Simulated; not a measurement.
## Competing steps

Reactants: C₂H₇BClN ([CH3][N]([CH3])[BH][Cl]) (brackets give SMILES or just the links). Saddle points were found for several chosen steps; others may exist. Gas-phase electronic energies, without zero-point energy, by CCSD(T) at an estimated basis limit (MP2 extrapolated from triple and quadruple zeta, plus CCSD(T) − MP2 in triple zeta); the program, def2-TZVPP and QZVPP, frozen cores, on PBE0-D4/def2-TZVP structures. Extrapolation: Hartree–Fock as exp(−7.88 √X), correlation as X^−2.97. No counterpoise correction.

Rank the steps by the energy of their saddle points, lowest first, and give each saddle's height above the lowest. (Judge from chemistry; the value comes from the calculation.)
A. ring closure by C–H transfer, to C₂H₆BN ([CH3][N]1[BH][CH2]1) + HCl (breaks or loosens B–Cl, C–H; forms B–C, Cl–H)
B. ring closure by C–H transfer, to C₂H₅BClN ([CH3][N]1[CH2][B]1[Cl]) + H₂ (breaks or loosens B–H, C–H; forms B–C, H–H)

Computed: B (0.0 kJ/mol), A (38.4 kJ/mol). Heights count from the lowest.

The lowest of these saddles lies at 325.0 kJ/mol relative to the reactant.

Does the lowest of these saddles lead to the lowest end structure (the products still in contact)? (Judge from chemistry; the calculation decides.)

Computed: Yes. Relative to the reactant, the ends lie at 240.0 (C₂H₅BClN ([CH3][N]1[CH2][B]1[Cl]) + H₂); 281.0 (C₂H₆BN ([CH3][N]1[BH][CH2]1) + HCl) kJ/mol.

No T1 diagnostic of these runs exceeds 0.013.

For scale, one of the runs: CCSD(T)/def2-TZVPP, 264 basis functions, launched by `dft run in.yaml --threads 8 --pin off --events-out ev --progress --plain --max-ram 19148MiB`. Time: 71 s of wall clock on 8 CPU threads of an Arm Neoverse V2; the host was shared. Peak host memory: 6.6 GiB.
